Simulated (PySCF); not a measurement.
Work out the structure from these simulated measurements.

Formula: C6H10FN.

| Property | Result |
| --- | --- |
| Polarisability | 77.2 au [CAM-B3LYP/def2-SVPD] |
| UV, strongest line | among the 10 lowest singlet transitions: S2 at 7.34 eV (169 nm, f = 0.139) [TDDFT CAM-B3LYP/def2-SVPD] |
| NMR, other nuclei | isotropic shieldings of nuclei other than C and H, by class: -141 (1 N), 412 (1 F) ppm [GIAO HF/pcSseg-1] |
| Rotational structure | rotational constants A, B, C: 2.876, 1.825, 1.508 GHz [PBE0-D3(BJ)/def2-SVP] |
| XPS | C1s 290.4, C1s 290.4, C1s 290.5, C1s 291.4, C1s 291.5, C1s 292.5, N1s 404.8, F1s 692.0 eV [ΔSCF SCAN, pcX-2 on the ionised atom, pcseg-1 elsewhere, spin-free X2C] |
| Valence photoelectron | vertical ionisation energy: 9.59 eV [ΔSCF CAM-B3LYP/def2-SVPD] |
| Dipole | 1.08 D [CAM-B3LYP/def2-SVPD] |
| 13C NMR | chemical shifts (computed TMS as zero) by class: 160.3 (1 C), 78.2 (1 C), 57.0 (1 C), 38.0 (1 C), 28.6 (1 C), 14.4 (1 C) ppm [GIAO HF/pcSseg-1] |
| Couplings | largest of the computed one-bond spin–spin couplings (means over like bonds): 19F–13C -278.8, 13C–1H +189.1, 13C–1H +163.4, 13C–1H +158.7, 13C–1H +150.9, 13C–1H +144.3, 13C–1H +142.7, 13C–1H +141.4 Hz [B3LYP/pcJ-1, spin–dipole term left out for some pairs] |

Gas-phase values; electronic properties from PySCF, density fitting. Levels stand in brackets. The structure is a single PBE0-D3(BJ)/def2-SVP conformer in the gas phase; no vibrational or solvent corrections. Each NMR value is the plain mean over a class of atoms that symmetry, rotation or inversion makes alike.

Task: What is the compound? Reason from the data.

Result: Numbering: `[CH2:1]=[N:2][CH2:3][C@@H:4]1[CH2:5][CH2:6][C@@H:7]1[F:8]`. Its formula, C6H10FN, gives 2 degrees of unsaturation: 1 ring and 1 π bond in the structure found. 6 carbons fall into 6 classes; from least to most shielded: imine carbon [C1] (160.3 ppm), sp3 C–F carbon [C7] (78.2 ppm), chain sp3 carbon bound to nitrogen [C3] (57.0 ppm), four-membered-ring carbon [C4] (38.0 ppm), four-membered-ring carbon [C6] (28.6 ppm), four-membered-ring carbon [C5] (14.4 ppm). The other shieldings belong to: -141 ppm, imine nitrogen [N2]; 412 ppm, alkyl fluorine [F8]. The couplings run between: -278.8 Hz, alkyl fluorine [F8] and sp3 C–F carbon [C7]; +189.1 Hz, imine carbon [C1] and its hydrogen; +163.4 Hz, imine carbon [C1] and its hydrogen; +158.7 Hz, sp3 C–F carbon [C7] and its hydrogen; +150.9 Hz, four-membered-ring carbon [C5] and its hydrogen; +144.3 Hz, four-membered-ring carbon [C6] and its hydrogen; +142.7 Hz, four-membered-ring carbon [C6] and its hydrogen; +141.4 Hz, four-membered-ring carbon [C4] and its hydrogen. The core levels belong to: C1s 290.4 eV, four-membered-ring carbon [C6]; C1s 290.4 eV, four-membered-ring carbon [C5]; C1s 290.5 eV, four-membered-ring carbon [C4]; C1s 291.4 eV, sp3 carbon bound to nitrogen [C3]; C1s 291.5 eV, imine carbon [C1]; C1s 292.5 eV, sp3 C–F carbon [C7]; N1s 404.8 eV, imine nitrogen [N2]; F1s 692.0 eV, alkyl fluorine [F8]. The first electron is taken from the HOMO, whose largest Löwdin shares are 0.57 on the imine nitrogen, 0.13 on the imine carbon, 0.11 on the sp3 carbon bound to nitrogen and 0.06 on a hydrogen on a C=N carbon. The optimised geometry has point group C1 and is an asymmetric top. Structure: `C=NC[C@@H]1CC[C@@H]1F`. Computed isomers that give other values at the same levels: `[H]/N=C1\CC[C@](C)(F)C1` (rotational constant A: 3.768 GHz; this holds for the one conformer computed); `C=CC[C@@H](F)CN=C` (rotational constant A: 4.831 GHz; this holds for the one conformer computed); `CC=C=C(F)N(C)C` (rotational constant A: 3.481 GHz; this holds for the one conformer computed). The assignments are read from this structure; whether some other isomer fits the data as well wasn't checked. The mirror image fits equally.

Shape of the structure used: `[CH2:1]=[N:2][CH2:3][C@@H:4]1[CH2:5][CH2:6][C@@H:7]1[F:8]`: C1–N2–C3–C4 129°, N2–C3–C4–C5 40°.

Timing: 8 timed runs behind this (inputs of 18 atoms) needed 9.6 s to 2.5 min of wall time each (median 90 s), on one thread of Intel Xeon Platinum 8488C (where recorded). Of these: HF/pcSseg-1 NMR shielding, 9.6 s; PBE0-D3(BJ)/def2-SVP geometry optimisation (4 runs), 54 s to 2.1 min each; B3LYP/pcJ-1 indirect spin-spin coupling, 95 s; TDDFT CAM-B3LYP/def2-SVPD, 2.5 min. The times give a sense of scale, and aren't a controlled comparison. Some hosts were shared with other jobs.
